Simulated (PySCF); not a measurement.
Computed XPS line lists of a few unrelated compounds.

Level of theory: PySCF, delta-SCF UKS SCAN, pcX-2 on the ionised atom, pcseg-1 elsewhere, spin-free X2C. Geometries: PBE0-D3(BJ)/def2-SVP; isolated species, one conformer each.

Line lists (1s up to Mg, 2p3/2 beyond, nothing for Ge; areas count atoms within a level, one atom standing for each set equivalent by bonding):
1. C 1s: 291.99 eV; Cl 2p3/2: 206.02 eV
2. B 1s: 195.22 eV; C 1s: 290.07 (area 1), 290.33 (area 3) eV; P 2p3/2: 136.15 eV
3. C 1s: 291.14 eV; N 1s: 404.66 eV

Structures:
A. `C1CNCCN1`
B. `CC(C)(C)BP`
C. `Cl[CH2][GeH3]`

Question: Match each list to its structure.

Answer: 
- 1 = C: no other candidate has this set of levels. C 1s: 291.99 sp3 C–Cl carbon; Cl 2p3/2: 206.02 alkyl chlorine.
- 2 = B: no other candidate has this set of levels. B 1s: 195.22 three-coordinate boron; C 1s: 290.07 sp3 carbon bound to boron, 290.33 methyl carbon (×3); P 2p3/2: 136.15 three-coordinate phosphorus.
- 3 = A: no other candidate has this set of levels. C 1s: 291.14 sp3 carbon bound to nitrogen (×4); N 1s: 404.66 secondary amine nitrogen (×2).

The 2p values aren't plain energy differences: one relaxed spin-free 2p hole is combined with a matrix within the shell (ground-state 2p orbital-energy differences and spin–orbit coupling). 2p3/2, the mean of its two sublevels, lies a third of the splitting below the shell's mean and 2p1/2 two thirds above it; the statistical areas are 2:1. 1 of these hole states is spin-contaminated (⟨S²⟩ 0.90, against 0.75; counted from 0.85) and less certain.

Time and hardware: 3 timed runs behind this (inputs of 8 to 18 atoms) took 12 s to 1.9 min of wall time each, on one thread of various Arm Neoverse and Intel Xeon processors. The hosts were shared with other jobs.
